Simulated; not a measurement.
Reactions of AlBH5NO, SMILES `OB[NH][AlH2]`.

Computed with an electronic-structure code on PBE0-D4/def2-TZVP structures; ΔE is electronic, products minus reactants. CBS: MP2 limit from def2 TZ/QZ plus the TZ coupled-cluster correction, frozen cores. This one scheme is used for every species, atoms too. DFT in def2-TZVPP. No spin–orbit coupling; open shells (•) take unrestricted orbitals. Spin–orbit coupling would lower the free atoms: a little for Al, B, O. Each species was taken in one conformer, which may not be the lowest. Close contacts that the SMILES don't draw, and that count in the energies: H···Al 1.95 Å in `CB[NH][AlH2]`.

```csv
reaction,CCSD(T)/CBS(def2) (kJ/mol)
`OB[NH][AlH2]` + `CC1C=COC1` → `[AlH2][CH]1C=COC1` + `CNBO`,134
`OB[NH][AlH2]` + `[OH][AlH2]` → `[AlH2][O][AlH2]` + `NBO`,-76
`OB[NH][AlH2]` + `C=CF` → `F/C=[CH]/[AlH2]` + `NBO`,?
`OB[NH][AlH2]` → Al• + B• + 5 H• + N• + O•,?
`OB[NH][AlH2]` + `C=C(N)S` → `C=C(N)SBO` + `[NH2][AlH2]`,8
`OB[NH][AlH2]` + `BBO` → `BB[O][AlH2]` + `NBO`,?
`OB[NH][AlH2]` + H₂O → `OBO` + `[NH2][AlH2]`,-32
`OB[NH][AlH2]` + CH₄ → `CB[NH][AlH2]` + H₂O,125
`OB[NH][AlH2]` + `C[SiH3]` → `C[SiH2]B[NH][AlH2]` + H₂O,147
`OB[NH][AlH2]` + CH₃NH₂ → `C[NH][AlH2]` + `NBO`,-12
```

Fill in the missing values. (Best estimate.)

The program gave: `OB[NH][AlH2]` + `C=CF` → `F/C=[CH]/[AlH2]` + `NBO`: +62.7 kJ/mol; `OB[NH][AlH2]` → Al• + B• + 5 H• + N• + O•: +3216.8 kJ/mol; `OB[NH][AlH2]` + `BBO` → `BB[O][AlH2]` + `NBO`: -51.5 kJ/mol.

Largest T1 diagnostic: 0.018, for Al•.

Wall-clock times of runs on species here (3 to 14 atoms): PBE0-D4/def2-TZVPP single point (22 runs), 0.2 to 4.9 s each; PBE0-D4/def2-TZVP relaxation (22 runs), 0.8 to 43 s each; CCSD(T)/def2-TZVPP single point (22 runs), 0.3 s to 19 min each; PBE0-D4/def2-TZVP vibrational analysis (17 runs), 0.8 s to 2.8 min each. They ran on 2 to 4 threads of various AMD EPYC and Arm Neoverse processors (where recorded). Some hosts were shared, so the times are rough. The program was a development build.
